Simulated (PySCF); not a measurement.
NMR parameters of Hf(C5H4OH)Cl3

Hf(C5H4OH)Cl3, C5H5Cl3HfO, point group C1.

Geometry (Å), atoms numbered from 1 in this order:
```xyz
15

Hf   -0.2868    0.4522   -1.3021
C     0.8795   -0.7099    0.6195
O     1.9579   -1.4614    0.3631
C     0.9425    0.6864    0.8422
C    -0.3870    1.1499    1.0513
C    -1.2634    0.0503    0.9255
C    -0.4854   -1.1018    0.6314
H     1.6914   -2.2740   -0.0848
H     1.8550    1.2785    0.8612
H    -0.6777    2.1805    1.2554
H    -2.3484    0.0802    1.0085
H    -0.8621   -2.1092    0.4580
Cl    1.2512    2.0577   -2.0834
Cl   -2.4299    1.1749   -1.9674
Cl    0.1304   -1.5305   -2.5344
```

GIAO calculations in PySCF on the PBE0-D3(BJ)/def2-SVP structure: isolated species, scalar relativity only through the core potential, equivalent atoms averaged; basis pcSseg-1 (def2-TZVP on Hf).

**Question.** Give the isotropic shieldings (ppm) with B3LYP, PBE0.

**Answer.** 
```csv
atoms,environment,B3LYP,PBE0
Cl13/Cl14/Cl15,chlorine bonded to Hf,563,587
O3,"oxygen bonded to C, H",220.0,223.8
C2,"carbon bonded to 2 C, Hf, O",24.4,31.5
C5/C6,"carbon bonded to 2 C, Hf, H",64.9,71.0
C4/C7,"carbon bonded to 2 C, Hf, H",73.4,79.3
H10/H11,"hydrogen on a carbon bonded to 2 C, Hf",25.26,25.04
H9/H12,"hydrogen on a carbon bonded to 2 C, Hf",25.49,25.26
H8,hydrogen on an oxygen bonded to C,27.25,27.07
HOMO–LUMO gap (eV),–,5.29,5.71
```

**Question.** And the chemical shifts, against references computed in the same way?

**Answer.** 
| atoms | nucleus, reference | B3LYP | PBE0 |
| --- | --- | --- | --- |
| Cl13/Cl14/Cl15 | 35Cl, HCl | 368 | 356 |
| O3 | 17O, H2O | 114.1 | 110.7 |
| C2 | 13C, TMS | 154.8 | 152.9 |
| C5/C6 | 13C, TMS | 114.3 | 113.4 |
| C4/C7 | 13C, TMS | 105.9 | 105.1 |
| H10/H11 | 1H, TMS | 6.12 | 6.23 |
| H9/H12 | 1H, TMS | 5.90 | 6.01 |
| H8 | 1H, TMS | 4.13 | 4.20 |

**Question.** Which part of the shielding of Cl13/Cl14/Cl15 depends on the functional?

**Answer.** Diamagnetic: B3LYP 1150, PBE0 1149 ppm; paramagnetic: B3LYP -587, PBE0 -562 ppm. The diamagnetic part, set mainly by inner electrons, hardly moves; the paramagnetic part goes with low-lying magnetically allowed excitations and carries the spread.

Hf is described by an effective core potential, so it has no shielding of its own here; spin–orbit effects on the atoms bonded to it, which can be large, are absent, and the values of these neighbours are rough. The averaged Cl atoms aren't alike in the static structure (σ from 539 to 601 ppm); the average presumes fast exchange among these sites. Experimental scales use liquid or dissolved standards, which lie at an offset from isolated H2O (liquid H2O: subtract about 36 ppm).

Wall-clock times with 15 atoms in the input: B3LYP/pcSseg-1 Hf:def2-TZVP NMR shielding, 65 s; PBE0/pcSseg-1 Hf:def2-TZVP NMR shielding, 75 s. They ran on one thread of Arm Neoverse V1. The times give a sense of scale, and aren't a controlled comparison. The hosts were shared with other jobs, which can slow a run.
